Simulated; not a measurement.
Ag VII, 41 electrons, occupied as [Kr] 4d(3/2: 4, 5/2: 1).

Method: Dirac Kohn-Sham, BLYP, spin-unpolarised, spherical densities, finite nucleus; Fermi nuclear charge, rms radius 4.5454 fm; computed with a radial shooting solver on a logarithmic mesh with Libxc functionals.

Energy parts (eV):
part                       energy
total                 -144432.135
kinetic                151177.651
electron-nucleus      -346222.269
Hartree                 54602.763
exchange-correlation    -3990.280

Orbitals (lengths in bohr, moments of r in powers of bohr):
orbital	occ.	eigenvalue (eV)	<r^2>
1s1/2	2	-25418.51	0.001308
2s1/2	2	-3827.714	0.02140
2p1/2	2	-3564.594	0.01599
2p3/2	4	-3389.189	0.01732
3s1/2	2	-782.3755	0.1552
3p1/2	2	-677.7530	0.1505
3p3/2	4	-646.7395	0.1596
3d3/2	4	-461.5514	0.1404
3d5/2	6	-455.2952	0.1431
4s1/2	2	-189.3206	0.8890
4p1/2	2	-155.2927	0.9985
4p3/2	4	-149.6637	1.053
4d3/2	4	-95.6961	1.446
4d5/2	1	-94.8604	1.469

The highest occupied level is 4d5/2 at -94.860 eV. For comparison, the ionisation energy in NIST's Atomic Spectra Database is 106 eV (theoretical). In exact Kohn-Sham theory the highest level is minus the ionisation energy, but local and semilocal functionals leave it too shallow, through self-interaction and a potential that decays too fast; potentials with the right tail come closer. The electron density at the nucleus is 1.458e+05 e/bohr^3. The density falls to 0.001 e/bohr^3 at r = 2.62 bohr. Summed over all electrons, <r^2> = 18.05 bohr^2, which gives a Langevin (diamagnetic) susceptibility term of -14.3 x 10^-6 cm^3/mol.

Beside tabulated values, note that spin-unpolarised runs miss the spin-polarisation part of the exchange energy of open shells.

The calculation behind this took 0.2 s of wall time on one thread (processor not recorded).
